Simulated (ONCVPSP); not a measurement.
## Building the ONCV potential for uranium (U) (PBE, scalar-relativistic).

* Element: U
* Generator: ONCVPSP 4.0.1
* Type: optimised norm-conserving Vanderbilt (ONCV)
* Functional: PBE
* Relativity: scalar-relativistic
* Frozen core: [Xe] 4f14 5d10
* Valence charge: 14
* Reference configuration: 5f3 6s2 6p6 6d1 7s2
* Partial waves: 6s+7s: rc 2.80 bohr, ncon 3, nbas 8, qcut 4.5 1/bohr, 2 projectors; 6p: rc 2.10 bohr, ncon 4, nbas 9, qcut 4.2 1/bohr, 2 projectors, debl 3.2 Ha; 6d: rc 4.00 bohr, ncon 3, nbas 8, qcut 4 1/bohr, 1 projector; 5f: rc 1.80 bohr, ncon 3, nbas 8, qcut 5.2 1/bohr, 2 projectors, debl 1.6 Ha
* Local potential: polynomial inside 1.20 bohr (lpopt 3, dvloc0 0 Ha)
* Core correction: none

All-electron outer shells of the reference configuration (PBE, scalar-relativistic, ld1.x):

```csv
shell,level (eV),outermost node (bohr),outermost maximum (bohr)
5d,-98.98,0.43,0.80
6s,-47.86,0.78,1.35
6p,-23.24,0.89,1.61
7s,-4.23,1.75,3.50
5f,-3.34,0.44,1.05
6d,-2.33,1.07,2.41
```

Task: Does the generator finish with these settings?

Result: Yes, a potential is produced.

Task: Does the potential have ghost states?

Result: Ghosts flagged at negative energy: s at -73.7 eV; GHOST(+) flagged for d at 18.6 eV, p at 66.8 eV. A true bound ghost makes a file unfit for plane-wave use.

Its largest configuration-test error is -45 meV (5f3 6s2 6p5 6d1 7s2). 1 of 4 tests not solved or not reliable.

Timing: the ONCVPSP run behind this needed 5.4 s of wall time on one thread (processor not recorded).
